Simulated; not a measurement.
Ca, configuration [Ne] 3s1.75 3p6 4s2 5s0.25 (fractional occupations, a model configuration). All-electron calculation, scalar-relativistic Kohn-Sham, BLYP, spin-polarised, spherical densities, finite nucleus; open shells are filled with parallel spins first; Fermi nuclear charge, rms radius 3.4776 fm. Program: a radial shooting solver on a logarithmic mesh with Libxc functionals.

Normalised radial functions P(r) = r R(r), r in bohr:

r	3s down	5s up
0.005428	0.0915	0.0078
0.006319	0.1043	0.0089
0.007415	0.1195	0.0102
0.008633	0.1354	0.0115
0.01005	0.1527	0.0130
0.0117	0.1714	0.0146
0.01362	0.1911	0.0162
0.01598	0.2127	0.0181
0.01861	0.2332	0.0198
0.02166	0.2531	0.0215
0.02522	0.2711	0.0230
0.02959	0.2863	0.0243
0.03445	0.2954	0.0251
0.04011	0.2969	0.0252
0.04669	0.2883	0.0245
0.05436	0.2668	0.0226
0.06379	0.2274	0.0192
0.07426	0.1716	0.0144
0.08645	0.0969	0.0081
0.1006	0.0037	0.0001
0.1181	-0.1108	-0.0097
0.1375	-0.2286	-0.0197
0.1601	-0.3450	-0.0295
0.1863	-0.4464	-0.0380
0.2169	-0.5162	-0.0436
0.2546	-0.5368	-0.0448
0.2963	-0.4908	-0.0402
0.345	-0.3721	-0.0291
0.4016	-0.1821	-0.0119
0.4713	0.0795	0.0113
0.5487	0.3584	0.0351
0.6388	0.6296	0.0566
0.7436	0.8539	0.0713
0.8657	0.9971	0.0751
1.016	1.0368	0.0641
1.183	0.9702	0.0389
1.377	0.8253	0.0021
1.603	0.6386	-0.0412
1.881	0.4387	-0.0862
2.19	0.2759	-0.1205
2.549	0.1549	-0.1394
2.968	0.0767	-0.1376
3.455	0.0329	-0.1119
4.054	0.0114	-0.0595
4.72	0.0034	0.0092
5.495	0.0008	0.0879
6.397	0.0002	0.1657
7.507	0.0000	0.2357
8.739	0.0000	0.2842
10.17	0.0000	0.3132
11.84	0.0000	0.3138
13.79	0.0000	0.2830
16.18	0.0000	0.2260
18.84	0.0000	0.1624
21.93	0.0000	0.1032
25.53	0.0000	0.0573
29.96	0.0000	0.0262
34.88	0.0000	0.0105
40.6	0.0000	0.0035

3s down: eigenvalue -49.446 eV, 2 radial nodes at r = 0.101, 0.450 bohr, <r> = 1.15 bohr, 90 % of the charge inside 1.73 bohr. 5s up: eigenvalue -0.590 eV, 4 radial nodes at r = 0.101, 0.437, 1.39, 4.63 bohr, <r> = 12.5 bohr, 90 % of the charge inside 18.3 bohr.

Cost: the calculation behind this took 0.31 s of wall time on one thread (processor not recorded).
